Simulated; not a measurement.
C₇H₃O₇W, that is [W(OAc)(CO)5]- with one electron fewer. The state is a doublet with charge 0. Geometry PBE-D4/def2-SVP, that of the charge -1 singlet.

Cartesian coordinates in Å:
```
W 0.389 -0.756 -0.836
O 0.378 0.655 0.867
C -0.733 1.196 1.258
C -0.563 2.126 2.469
O -1.857 1.017 0.762
H -1.503 2.670 2.677
H 0.264 2.844 2.293
H -0.282 1.527 3.360
C 0.426 -2.029 -2.367
O 0.429 -2.781 -3.277
C 1.616 -2.033 0.199
O 2.325 -2.797 0.732
C -0.863 0.485 -1.932
O -1.551 1.126 -2.621
C 2.056 0.157 -1.608
O 3.013 0.626 -2.092
C -1.304 -1.715 -0.112
O -2.241 -2.317 0.229
```

In the def2 sets W takes a core potential; there is no spin–orbit coupling. At PBE-D4/def2-SVP the gap within one spin of the charge 0 doublet nearly closes, so an electron or hole may be smeared out by delocalisation error.

Question: Estimate the α-spin orbital energies around the gap (eV) with PBE-D4/def2-SVP, r2SCAN-D4/def2-SVP, PBE0-D4/def2-SVP.

Answer: 
```json
{"orbital": "HOMO−5", "PBE-D4/def2-SVP": "-7.66", "r2SCAN-D4/def2-SVP": "-8.00", "PBE0-D4/def2-SVP": "-8.97"}
{"orbital": "HOMO−4", "PBE-D4/def2-SVP": "-7.55", "r2SCAN-D4/def2-SVP": "-7.91", "PBE0-D4/def2-SVP": "-8.91"}
{"orbital": "HOMO−3", "PBE-D4/def2-SVP": "-6.90", "r2SCAN-D4/def2-SVP": "-7.27", "PBE0-D4/def2-SVP": "-8.07"}
{"orbital": "HOMO−2", "PBE-D4/def2-SVP": "-6.47", "r2SCAN-D4/def2-SVP": "-6.86", "PBE0-D4/def2-SVP": "-7.64"}
{"orbital": "HOMO−1", "PBE-D4/def2-SVP": "-6.33", "r2SCAN-D4/def2-SVP": "-6.69", "PBE0-D4/def2-SVP": "-7.53"}
{"orbital": "HOMO", "PBE-D4/def2-SVP": "-6.07", "r2SCAN-D4/def2-SVP": "-6.39", "PBE0-D4/def2-SVP": "-7.37"}
{"orbital": "LUMO", "PBE-D4/def2-SVP": "-3.40", "r2SCAN-D4/def2-SVP": "-3.47", "PBE0-D4/def2-SVP": "-2.76"}
{"orbital": "LUMO+1", "PBE-D4/def2-SVP": "-2.94", "r2SCAN-D4/def2-SVP": "-2.97", "PBE0-D4/def2-SVP": "-2.22"}
{"orbital": "LUMO+2", "PBE-D4/def2-SVP": "-2.91", "r2SCAN-D4/def2-SVP": "-2.95", "PBE0-D4/def2-SVP": "-2.21"}
{"orbital": "LUMO+3", "PBE-D4/def2-SVP": "-2.66", "r2SCAN-D4/def2-SVP": "-2.67", "PBE0-D4/def2-SVP": "-1.87"}
{"orbital": "LUMO+4", "PBE-D4/def2-SVP": "-2.07", "r2SCAN-D4/def2-SVP": "-2.03", "PBE0-D4/def2-SVP": "-1.19"}
{"orbital": "LUMO+5", "PBE-D4/def2-SVP": "-1.89", "r2SCAN-D4/def2-SVP": "-1.83", "PBE0-D4/def2-SVP": "-1.00"}
{"orbital": "β HOMO", "PBE-D4/def2-SVP": "-6.00", "r2SCAN-D4/def2-SVP": "-6.33", "PBE0-D4/def2-SVP": "-7.18"}
{"orbital": "β LUMO", "PBE-D4/def2-SVP": "-5.94", "r2SCAN-D4/def2-SVP": "-6.01", "PBE0-D4/def2-SVP": "-5.23"}
```

Wall times with 18 atoms in the input: PBE-D4/def2-SVP single point, 15 s; PBE0-D4/def2-SVP single point, 17 s; r2SCAN-D4/def2-SVP single point, 19 s. They ran on 4 threads of Intel Xeon 6975P-C. Launch command: `dft run in.yaml --threads 4 --pin off --events-out ev --progress --plain --max-ram 6963MiB`. Each time covers all that its run computed. The hosts were shared, so the times are rough. The program was a development build.
